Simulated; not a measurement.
Calculated with an electronic-structure code (gas phase, PBE0-D4/def2-TZVP geometries, no zero-point term in ΔE). CBS: MP2 limit from def2 TZ/QZ plus the TZ coupled-cluster correction, frozen cores. This one scheme is used for every species. DFT in def2-TZVPP. HSE06 is defined as in plane-wave codes. For Br outer-core shells are correlated without core-valence functions, which leaves a few kJ/mol of doubt a bond. Scalar relativity is left out up to krypton. Each species was taken in one conformer, which may not be the lowest.

`Cl[SiH2]BBr` + `C=C=S` → `S=C=CBBr` + `[SiH3]Cl`  (formal exchange of groups at a B–Si bond)

`Cl[SiH2]BBr`:

Cartesian coordinates in Å:
```
Cl -1.312 1.558 1.474
Si -0.814 0.160 0.043
B 1.166 -0.176 -0.006
Br 1.779 -1.459 -1.263
H -1.277 0.667 -1.275
H -1.539 -1.097 0.357
H 1.997 0.346 0.669
```

`C=C=S`:

```xyz
5

C     0.270   -0.412   -0.362
C    -0.306    0.466    0.410
S    -0.990    1.511    1.330
H     1.344   -0.550   -0.334
H    -0.318   -1.015   -1.044
```

`S=C=CBBr`:

Cartesian coordinates in Å:
```
S -0.188 -1.625 2.380
C -0.248 -1.019 0.967
C -0.282 -0.470 -0.230
B 0.329 0.902 -0.414
Br 0.299 1.731 -2.138
H -0.749 -1.025 -1.040
H 0.839 1.505 0.475
```

`[SiH3]Cl`:

Cartesian coordinates in Å:
```
Si -0.121 0.032 -0.028
Cl 1.816 -0.484 0.416
H -0.271 0.078 -1.500
H -0.400 1.362 0.561
H -1.024 -0.988 0.551
```

| level | ΔE (kcal/mol) | difference from CCSD(T)/CBS |
| --- | --- | --- |
| r2SCAN0-D4 | -21.4 | -1.7 |
| HSE06-D4 | -20.2 | -0.5 |
| B2PLYP | -22.1 | -2.4 |
| PBE-QIDH | -21.6 | -1.9 |
| PBE | -20.2 | -0.5 |
| BLYP | -21.1 | -1.4 |
| PBE0 | -20.1 | -0.4 |
| HF/def2-SVP | -21.0 | -1.3 |
| CCSD/def2-SVP | -20.8 | -1.1 |
| MP2/def2-QZVPP | -23.6 | -3.9 |
| CCSD(T)/CBS | -19.7 | 0 |

Problem. What do rigid-rotor, harmonic-oscillator terms from PBE0-D4/def2-TZVP frequencies (298.15 K, 1 bar) make of the CCSD(T)/CBS value? (An estimate is asked.)

Solution. The program gave: ΔZPE = +0.1 kcal/mol, ΔH = -20.0 kcal/mol, ΔS = -18 J/(mol·K), ΔG = -18.7 kcal/mol. Modes under 50 cm⁻¹ make the entropy rough.

Largest T1 diagnostic among the species: 0.017.

Leaving LDA and LC-ωPBE aside and taking each functional with its dispersion term where it has one, the values, not all of them listed here, spread over 2.7 kcal/mol, from B2PLYP to ωB97X-V. LDA lies −1.3 kcal/mol from PBE without D4. At CCSD(T), def2-SVP lies −1.9 kcal/mol from the extrapolated value and def2-TZVPP −0.7 kcal/mol.

CCSD(T)/CBS has its own doubt, a few kJ/mol and more with outer-core shells, so smaller differences from it don't rank the levels.

Wall-clock times of runs on species here (5 to 7 atoms): HSE06-D4/def2-TZVPP single point, 1.3 s on 2 threads; CCSD(T)/def2-SVP single point (4 runs), 0.35 to 4.5 s each on 2 to 4 threads; r2SCAN0-D4/def2-TZVPP single point (4 runs), 1.3 to 4.6 s each on 2 to 4 threads; PBE0-D4/def2-TZVP relaxation (4 runs), 3.4 to 29 s each on 2 to 4 threads; CCSD(T)/def2-TZVPP single point (4 runs), 2.6 to 89 s each on 2 to 4 threads; PBE0-D4/def2-TZVP vibrational analysis (4 runs), 13 s to 1.7 min each on 2 to 4 threads. They ran on Arm Neoverse V1 or Intel Xeon Platinum 8581C (where recorded). Some hosts were shared, and the program was a development build.
